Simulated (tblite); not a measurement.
Compound: CH8BN2P.
Bonds: C1–N2, N2–B3, B3–N4, B3–P5. Hydrogens: H6, H7, H8 on C1; H9 on N2; H10, H11 on N4; H12, H13 on P5.

Computed with GFN2-xTB (tblite), gas phase: Langevin dynamics at 600 K from the optimised GFN2-xTB geometry, time step 0.5 fs, friction 0.01 fs⁻¹, 2000 steps. The instantaneous temperature is 2·E(kin)/(3Nk) with all 3N coordinates.

```tsv
t (fs)	T (K)	E(pot) above start (eV)	C1–N2 (Å)	N2–B3 (Å)	B3–N4 (Å)	B3–P5 (Å)	C1–H6 (Å)	C1–N2–B3–N4 (°)
0	500	0.000	1.443	1.399	1.404	1.934	1.094	-178
25	446	0.407	1.454	1.388	1.380	1.991	1.160	-172
50	332	0.701	1.432	1.375	1.397	1.932	1.163	-161
75	414	0.758	1.453	1.400	1.419	2.018	1.100	-156
100	550	0.737	1.463	1.391	1.403	1.987	0.998	-158
125	610	0.829	1.531	1.404	1.395	1.859	1.011	-166
150	605	0.969	1.561	1.420	1.413	2.025	1.116	-176
175	460	1.185	1.416	1.340	1.392	1.892	1.128	-178
200	866	0.614	1.399	1.413	1.409	2.055	1.116	-178
225	612	0.684	1.443	1.469	1.390	1.839	1.041	-170
250	546	0.894	1.450	1.457	1.404	1.855	1.071	-168
275	730	0.947	1.464	1.521	1.364	2.088	1.118	-163
300	617	1.110	1.346	1.387	1.356	1.867	1.088	176
325	632	0.886	1.444	1.419	1.480	2.021	1.060	178
350	726	0.904	1.471	1.380	1.403	1.922	1.077	-160
375	910	0.650	1.499	1.396	1.397	1.950	1.111	-161
400	548	1.351	1.456	1.387	1.424	2.103	1.116	-172
425	643	1.199	1.446	1.393	1.525	1.797	1.078	-179
450	772	0.931	1.470	1.424	1.507	1.974	1.099	-177
475	579	0.985	1.416	1.425	1.532	2.011	1.075	-173
500	577	1.171	1.396	1.395	1.465	1.883	1.062	-168
525	616	0.854	1.519	1.425	1.419	1.945	1.110	-172
550	449	1.069	1.495	1.388	1.353	1.934	1.115	-163
575	631	0.884	1.448	1.338	1.358	2.081	1.094	-157
600	583	0.879	1.448	1.297	1.384	2.036	1.065	-170
625	604	0.780	1.527	1.383	1.457	1.973	1.104	-175
650	600	0.801	1.484	1.375	1.475	1.821	1.121	-163
675	687	0.941	1.488	1.428	1.435	2.042	1.139	-147
700	704	0.791	1.467	1.388	1.370	2.004	1.097	-149
725	790	0.834	1.449	1.429	1.349	1.984	1.041	-163
750	452	0.928	1.470	1.437	1.403	2.067	1.012	178
775	651	0.726	1.411	1.449	1.400	1.859	1.119	-174
800	646	0.760	1.408	1.456	1.406	1.935	1.187	177
825	579	0.765	1.443	1.409	1.443	2.006	1.186	154
850	588	0.982	1.435	1.374	1.472	1.850	1.128	155
875	881	0.846	1.481	1.377	1.471	2.003	1.048	175
900	774	1.004	1.465	1.356	1.420	2.056	1.010	-166
925	703	1.240	1.407	1.331	1.385	1.926	1.109	-159
950	745	1.022	1.501	1.419	1.451	1.941	1.164	-157
975	598	1.259	1.445	1.396	1.429	1.926	1.174	-179
1000	877	0.723	1.390	1.387	1.405	1.973	1.087	162
```

**Question.** From 500 fs on, how do temperature and potential energy compare with equipartition?

**Answer.** The mean temperature of these 21 frames is 654 K against the target 600 K, and the mean potential energy 0.92 eV against 33 × kT/2 = 0.85 eV for 33 classical harmonic modes. For 13 atoms in a canonical ensemble the temperature itself scatters by T·√(2/(3N)) = 136 K; here its standard deviation is 112 K. The whole run lasts only 10 friction times of 100 fs, so these averages carry a wide statistical error.

**Question.** What are the kinetic and total energies of the listed frame with the highest potential energy?

**Answer.** The one at 400 fs, 1.351 eV above the start. Its kinetic energy is 3NkT/2 = 0.922 eV at 548 K, so the sum is 2.27 eV; over the listed frames the sum runs from 0.84 to 2.42 eV, since the thermostat adds and removes energy.

**Question.** How much do the listed bonds fluctuate from 500 fs on?

**Answer.** 
| bond | at the start (Å) | mean (Å) | standard deviation (Å) |
| --- | --- | --- | --- |
| C1–N2 | 1.443 | 1.456 | 0.038 |
| N2–B3 | 1.399 | 1.392 | 0.039 |
| B3–N4 | 1.404 | 1.417 | 0.040 |
| B3–P5 | 1.934 | 1.964 | 0.071 |
| C1–H6 | 1.094 | 1.103 | 0.050 |

The motion is classical and holds no zero-point motion.

The cost below is that of the whole dynamics run. Hardware: one thread, Arm Neoverse V1 (aarch64), shared host with 32 logical CPUs at a one-minute load of 9.7. Cost: 8.3 s, 0.18 GiB resident at most.
